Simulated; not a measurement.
`O=C=NB(Cl)Cl` + NH₃ → `NB(Cl)Cl` + `N=C=O`  (ligand exchange at a B–N bond)

Program: an electronic-structure code. Geometries: PBE0-D4/def2-TZVP. ΔE: electronic, gas phase. CCSD(T)/CBS adds triple-zeta CCSD(T) − MP2 to the extrapolated MP2 energy (def2 sets, frozen cores). This one scheme is used for every species. DFT in def2-TZVPP. HSE06 is defined as in plane-wave codes. One conformer a species, not always the lowest.

```tsv
level	ΔE (kcal/mol)	difference from CCSD(T)/CBS
PBE0-D4	-6.6	0.1
HSE06-D4	-6.5	0.2
ωB97X-V	-7.2	-0.5
ωB97M-V	-7.2	-0.5
PBE	-6.6	0.1
revPBE	-6.2	0.5
BLYP	-6.2	0.5
PBE0	-6.9	-0.2
r2SCANh	-6.8	-0.1
CAM-B3LYP	-7.4	-0.7
HF/def2-SVP	-6.4	0.3
MP2/def2-SVP	-5.9	0.8
HF/def2-TZVPP	-6.7	0.0
MP2/def2-TZVPP	-5.8	0.9
SCS-MP2/def2-QZVPP	-6.2	0.5
HF/CBS(def2)	-6.6	0.1
CCSD(T)/CBS	-6.7	0
```

Largest T1 diagnostic among the species: 0.018.

Leaving LDA and LC-ωPBE aside and taking each functional with its dispersion term where it has one, the values, not all of them listed here, spread over 1.8 kcal/mol, from ωB97X-V to B97M-V. LDA lies −1.2 kcal/mol from PBE without D4.

CCSD(T)/CBS has its own doubt, a few kJ/mol and more with outer-core shells, so smaller differences from it don't rank the levels.

Wall-clock times of runs on species here (4 to 6 atoms): LC-wPBE/def2-TZVPP single point (2 runs), 0.75 to 1.6 s each; PBE0-D4/def2-TZVP vibrational analysis (4 runs), 7.5 to 69 s each. They ran on 2 to 4 threads of AMD EPYC 7R13 or Arm Neoverse V2 (where recorded). Some hosts were shared with other jobs. The program was a development build.
